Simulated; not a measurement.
Reaction R1 → P1, each structure at its B3LYP-D3(BJ)/def2-TZVP stationary point, reached from a drawn start; harmonic modes at that level show minima.
R1, ClH7OSiSn (SMILES Cl.[SiH3][O][SnH3]) (charge 0, multiplicity 1):
```
atom    x (Å)    y (Å)    z (Å)
----  -------  -------  -------
Si    -1.6420  -0.5578   0.2143
O     -0.1823   0.1054  -0.1587
Sn     1.6700  -0.1447   0.5654
H     -2.0003  -0.2746   1.6263
H     -2.6549   0.0338  -0.6857
H     -1.6098  -2.0303   0.0328
H      1.4964  -1.3096   1.8019
H      2.5746  -0.6926  -0.7659
H      2.1131   1.3947   1.1356
Cl     0.2926   2.1843  -2.3320
H     -0.0576   1.2913  -1.4339
```
P1, ClH7OSiSn (SMILES O[SiH3].[Cl][SnH3]) (charge 0, multiplicity 1):
```xyz
11

Cl    -0.5823    -2.5100    -0.0234
Sn    -2.1260    -0.6956    -0.0621
H     -1.4981     0.4323    -1.1677
H     -2.2490    -0.1459     1.5399
H     -3.5675    -1.4190    -0.6230
Si     1.8567     1.0301    -0.1191
O      0.8836     0.1739     0.9067
H      1.6523     2.4520     0.2238
H      1.4831     0.8008    -1.5367
H      3.2847     0.6688     0.0508
H      0.8625    -0.7876     0.8108
```

P less R. No zero-point or thermal terms; no spin–orbit coupling. One arrangement of each flexible species, with no search for the lowest. No counterpoise correction.

Frozen-core correlation throughout. In cc and def2 sets filled d and f shells under p-block atoms count as core.

Run with an electronic-structure code (Gaussian orbitals). Each number belongs to the level named beside it. Elements past Kr take the def2 small-core potentials, without spin–orbit coupling.

Total energies in hartree:

```tsv
structure	PBE/def2-TZVPPD	B3LYP/def2-TZVPPD	CCSD(T)/def2-TZVPPD
R1	-1043.079924	-1043.642600	-1041.610558
P1	-1043.099849	-1043.662517	-1041.627776
```

Q: Work out the reaction energy at each level in kcal/mol (1 hartree = 627.50947 kcal/mol), and say how far PBE/def2-TZVPPD lies from CCSD(T)/def2-TZVPPD.

A: 
- PBE/def2-TZVPPD: (-1043.099849) − (-1043.079924) = -0.019925 hartree = -12.50 kcal/mol
- B3LYP/def2-TZVPPD: (-1043.662517) − (-1043.642600) = -0.019917 hartree = -12.50 kcal/mol
- CCSD(T)/def2-TZVPPD: (-1041.627776) − (-1041.610558) = -0.017218 hartree = -10.80 kcal/mol
PBE/def2-TZVPPD less CCSD(T)/def2-TZVPPD: -1.70 kcal/mol. CCSD(T)/def2-TZVPPD is the level counted from, the highest shown, and no exact or measured value.

The program is an electronic-structure code.
